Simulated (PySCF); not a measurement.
B(H)2(Cl)(NH3) (BClH5N), SMILES ClB.N (of its parts, which are bonded in the computed structure), neutral, multiplicity 1.

Coordinates come from a B3LYP-D3(BJ)/def2-TZVP optimisation.

All values below come from B3LYP/def2-TZVPD run with PySCF.

Symmetry labels are those of the subgroup Cs that the program uses (full group Cs).

Problem. List the valence orbital energies around the gap with their symmetry. (The exact figures need the calculation; the answer reports its results.)

Solution. 
```json
[
 {"orbital": "HOMO−7", "symmetry": "A'", "energy (eV)": "-15.65"},
 {"orbital": "HOMO−6", "symmetry": "A\"", "energy (eV)": "-15.58"},
 {"orbital": "HOMO−5", "symmetry": "A'", "energy (eV)": "-14.57"},
 {"orbital": "HOMO−4", "symmetry": "A'", "energy (eV)": "-10.82"},
 {"orbital": "HOMO−3", "symmetry": "A\"", "energy (eV)": "-9.32"},
 {"orbital": "HOMO−2", "symmetry": "A'", "energy (eV)": "-9.16"},
 {"orbital": "HOMO−1", "symmetry": "A'", "energy (eV)": "-7.64"},
 {"orbital": "HOMO", "symmetry": "A\"", "energy (eV)": "-7.08"},
 {"orbital": "LUMO", "symmetry": "A'", "energy (eV)": "-1.02"},
 {"orbital": "LUMO+1", "symmetry": "A'", "energy (eV)": "0.60"},
 {"orbital": "LUMO+2", "symmetry": "A\"", "energy (eV)": "0.69"},
 {"orbital": "LUMO+3", "symmetry": "A'", "energy (eV)": "0.79"}
]
```
